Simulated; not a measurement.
Reactions of C2H10GeSi, SMILES `C[CH]([SiH3])[GeH3]`.

Computed with an electronic-structure code on PBE0-D4/def2-TZVP structures; ΔE is electronic, products minus reactants. CCSD(T)/CBS is the MP2 limit (def2-TZVPP, def2-QZVPP) plus CCSD(T) − MP2 in def2-TZVPP, frozen cores. This one scheme is used for every species, atoms too. No spin–orbit coupling; open shells (•) take unrestricted orbitals. Spin–orbit coupling would lower the free atoms: a little for C, Si; clearly for Ge. For Br, Ga, Ge outer-core shells are correlated without core-valence functions, so the limit isn't a true one: a few kJ/mol of doubt a bond, and 10 to 20 or more in all where bonds break to atoms. Scalar relativity is left out up to krypton. One conformer a species, not always the lowest.

Task: Order these by ΔE at CCSD(T)/CBS, lowest first. (Best estimate.)
A. `C[CH]([SiH3])[GeH3]` → `CC[SiH3]` + `[GeH2]`
B. `C[CH]([SiH3])[GeH3]` + HCl → `C[CH](Cl)[GeH3]` + SiH₄
C. `C[CH]([SiH3])[GeH3]` → 2 C• + Ge• + 10 H• + Si•
D. `C[CH]([SiH3])[GeH3]` + `NC(O)(O)F` → `OC(O)(F)N[SiH3]` + `C[CH2][GeH3]`
E. `C[CH]([SiH3])[GeH3]` + `C[SiH2]C(F)F` → `FC(F)[SiH2][SiH3]` + `C[CH](C)[GeH3]`
F. `C[CH]([SiH3])[GeH3]` → `C[CH2][GeH2][SiH3]`
G. `C[CH]([SiH3])[GeH3]` → `C[SiH2][GeH2][CH3]`
H. `C[CH]([SiH3])[GeH3]` + `[OH][Ga]([OH])[Br]` → `[OH][Ga]([Br])[O][SiH3]` + `C[CH2][GeH3]`

Result: H (-23.7 kcal/mol), G (-15.4 kcal/mol), D (-10.0 kcal/mol), F (-4.3 kcal/mol), E (+9.9 kcal/mol), B (+13.8 kcal/mol), A (+38.6 kcal/mol), C (+1103.5 kcal/mol).

Largest T1 diagnostic: 0.013, for `FC(F)[SiH2][SiH3]`.

Wall times of runs on species here (2 to 14 atoms): PBE0-D4/def2-TZVPP single point (16 runs), 0.2 to 10 s each on 2 to 4 threads, plus one NVIDIA H100 GPU for 3 of the runs; PBE0-D4/def2-TZVP vibrational analysis (9 runs), 1.5 s to 12 min each on 2 to 4 threads, plus one NVIDIA H100 GPU for one of the runs. They ran on various AMD EPYC, Arm Neoverse and Intel Xeon processors (where recorded). Some hosts and some GPUs were shared, and the program was a development build.
